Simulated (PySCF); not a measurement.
The aim was a calculation of AlI2, charge +1, singlet, at a GFN2-xTB geometry (such geometries of metal compounds can be far from the true shape) (core potentials on I) with PBE0/def2-SVP, IEF-PCM(water) run with PySCF.

The PySCF input:
```python
from pyscf import gto, scf, dft, solvent

mol = gto.M(
    atom='''
Al    0.00000000    0.00000000    0.00000000
I    -0.00000000   -0.00000000   -2.47380836
I     0.00000000    0.00000000    2.47380836
''',
    basis='def2-svp',
    ecp={'I': 'def2-svp'},
    charge=1,
    verbose=4,
)

mf = dft.RKS(mol)
mf.xc = 'pbe0'
mf.PCM()
mf.kernel()
```

Output, abridged:

```
PySCF version 2.14.0

[INPUT] verbose = 4
[INPUT] num. atoms = 3
[INPUT] num. electrons = 62
[INPUT] charge = 1
[INPUT] spin (= nelec alpha-beta = 2S) = 0
[INPUT] symmetry False subgroup None
[INPUT] Mole.unit = angstrom
[INPUT] Symbol           X                Y                Z      unit          X                Y                Z       unit  Magmom
[INPUT]  1 Al     0.000000000000   0.000000000000   0.000000000000 AA    0.000000000000   0.000000000000   0.000000000000 Bohr   0.0
[INPUT]  2 I      0.000000000000   0.000000000000  -2.473808360000 AA    0.000000000000   0.000000000000  -4.674820285059 Bohr   0.0
[INPUT]  3 I      0.000000000000   0.000000000000   2.473808360000 AA    0.000000000000   0.000000000000   4.674820285059 Bohr   0.0

nuclear repulsion = 205.890267712775
number of shells = 28
number of NR pGTOs = 158
number of NR cGTOs = 70
basis = def2-svp
ecp = {'I': 'def2-svp'}

******** <class 'pyscf.dft.rks.RKS'> ********
method = RKS
initial guess = minao
damping factor = 0
level_shift factor = 0
DIIS = <class 'pyscf.scf.diis.CDIIS'>
diis_start_cycle = 1
diis_space = 8
diis_damp = 0
SCF conv_tol = 1e-09
SCF conv_tol_grad = None
SCF max_cycles = 50
direct_scf = True
direct_scf_tol = 1e-13
XC library pyscf.dft.libxc version 7.1.2
    S. Lehtola, C. Steigemann, M. J. T. Oliveira, and M. A. L. Marques,  SoftwareX 7, 1–5 (2018)
XC functionals = pbe0
    C. Adamo and V. Barone,  J. Chem. Phys. 110, 6158 (1999)
    M. Ernzerhof and G. E. Scuseria,  J. Chem. Phys. 110, 5029 (1999)
radial grids:
    Treutler-Ahlrichs [JCP 102, 346 (1995); DOI:10.1063/1.469408] (M4) radial grids

becke partition: Becke, JCP 88, 2547 (1988); DOI:10.1063/1.454033
pruning grids: <function nwchem_prune>
grids dens level: 3
symmetrized grids: False
atomic radii adjust function: <function treutler_atomic_radii_adjust>
small_rho_cutoff = 0
Set gradient conv threshold to 3.16228e-05
Initial guess from minao.
tot grids = 63096
init E= -775.161195550352
  HOMO = -1.4071861636137  LUMO = -0.963612588356838  gap/eV = 12.07025
cycle= 1 E= -834.585046997584  delta_E= -59.4  |g|= 4.01  |ddm|= 12.1
  HOMO = -0.238125806380721  LUMO = -0.204944961747895  gap/eV = 0.90290
cycle= 2 E= -832.311363342665  delta_E= 2.27  |g|= 4.09  |ddm|= 11.3
  HOMO = -0.459453196606699  LUMO = -0.141872134882725  gap/eV = 8.64182
cycle= 3 E= -836.803306432099  delta_E= -4.49  |g|= 1.12  |ddm|= 6.55
  HOMO = -0.482512053520523  LUMO = -0.353025513811557  gap/eV = 3.52351
cycle= 4 E= -837.306709503345  delta_E= -0.503  |g|= 0.651  |ddm|= 2.84
  HOMO = -0.476906895991858  LUMO = -0.323730369147466  gap/eV = 4.16815
cycle= 5 E= -837.470858638885  delta_E= -0.164  |g|= 0.105  |ddm|= 0.822
  HOMO = -0.487188535221302  LUMO = -0.320292353054028  gap/eV = 4.54148
cycle= 6 E= -837.475254432683  delta_E= -0.0044  |g|= 0.0146  |ddm|= 0.192
  HOMO = -0.484664000912809  LUMO = -0.317734907402935  gap/eV = 4.54237
cycle= 7 E= -837.47533232467  delta_E= -7.79e-05  |g|= 0.00173  |ddm|= 0.0262
  HOMO = -0.484780142479034  LUMO = -0.317962000379435  gap/eV = 4.53935
cycle= 8 E= -837.475333656381  delta_E= -1.33e-06  |g|= 0.000218  |ddm|= 0.00316
  HOMO = -0.484759378339879  LUMO = -0.317945715004496  gap/eV = 4.53923
cycle= 9 E= -837.475333674199  delta_E= -1.78e-08  |g|= 5.35e-05  |ddm|= 0.000425
  HOMO = -0.484758847158734  LUMO = -0.317951255450941  gap/eV = 4.53907
cycle= 10 E= -837.475333675506  delta_E= -1.31e-09  |g|= 1.18e-06  |ddm|= 0.000119
  HOMO = -0.484758697070913  LUMO = -0.317950988685197  gap/eV = 4.53907
cycle= 11 E= -837.475333675507  delta_E= -9.09e-13  |g|= 1.53e-07  |ddm|= 2.47e-06
  HOMO = -0.48475873631047  LUMO = -0.317951018152312  gap/eV = 4.53907
Extra cycle  E= -837.475333675506  delta_E= 9.09e-13  |g|= 2.06e-07  |ddm|= 5.81e-07
converged SCF energy = -837.475333675506
```

Q: Find the mistake and give the fix.

A: mf.PCM() returns a new object, which wasn't kept. The run ends without an error, but with the wrong result: -837.47533 Eh against -837.57876 Eh for the correct input (64.9 kcal/mol). Mend: mf = mf.PCM().
```diff
 mf.xc = 'pbe0'
-mf.PCM()
+mf = mf.PCM()
+mf.with_solvent.method = 'IEF-PCM'
+mf.with_solvent.eps = 78.3553
 mf.kernel()
```
